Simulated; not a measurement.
`BN([SiH2][SiH3])[SiH2]Cl` + CH₃NH₂ → `CN[SiH2][SiH3]` + `BN[SiH2]Cl`  (ligand exchange at the Si–N bond)

Gas-phase electronic energies from the program, PBE0-D4/def2-TZVP geometries. CBS: MP2 limit from def2 TZ/QZ plus the TZ coupled-cluster correction, frozen cores. DFT in def2-TZVPP. B3LYP here is the variant with VWN-RPA as its local correlation; programs differ in this. Each species was taken in one conformer, which may not be the lowest.

```tsv
level	ΔE (kJ/mol)	difference from CCSD(T)/CBS
PBE-D4	-3.7	-4.6
r2SCAN-D4	-4.7	-5.6
PBE0-D4	-2.2	-3.1
B3LYP-D4	-2.0	-2.9
ωB97X-V	-2.5	-3.4
ωB97M-V	-1.8	-2.7
B2PLYP	-7.5	-8.4
PBE	-11.0	-11.9
r2SCAN	-6.9	-7.8
PBE0	-9.0	-9.9
B3LYP	-13.9	-14.8
HF/def2-TZVPP	-10.9	-11.8
MP2/def2-TZVPP	2.2	1.3
SCS-MP2/def2-TZVPP	0.1	-0.8
CCSD/def2-TZVPP	-1.1	-2.0
CCSD(T)/def2-TZVPP	1.0	0.1
HF/def2-QZVPP	-10.7	-11.6
MP2/def2-QZVPP	2.2	1.3
SCS-MP2/def2-QZVPP	-0.1	-1.0
HF/CBS(def2)	-10.7	-11.6
MP2/CBS(def2)	2.1	1.2
CCSD/CBS(def2)	-1.2	-2.1
CCSD(T)/CBS	0.9	0
```

Largest T1 diagnostic among the species: 0.012.

In def2-TZVPP, CCSD(T) changes the Hartree–Fock value by +11.8 kJ/mol (the triples alone add +2.1 kJ/mol) and MP2 changes it by +13.1 kJ/mol. The D4 term adds +11.9 kJ/mol with B3LYP and +6.9 kJ/mol with PBE0; it sums over pairs of atoms, weighted by their polarisabilities, and B3LYP, whose exchange is more repulsive, gets the larger term.

CCSD(T)/CBS has its own doubt, a few kJ/mol and more with outer-core shells, so smaller differences from it don't rank the levels.

Wall-clock times of runs on species here (7 to 15 atoms): PBE-D4/def2-TZVPP single point (4 runs), 1.1 to 4.9 s each on 2 to 4 threads, plus one NVIDIA H100 GPU for one of the runs; PBE0-D4/def2-TZVP vibrational analysis (3 runs), 25 to 86 s each on 2 to 4 threads. The processor was AMD EPYC 7R13 (where recorded). Some hosts and some GPUs were shared with other jobs. The program was a development build.
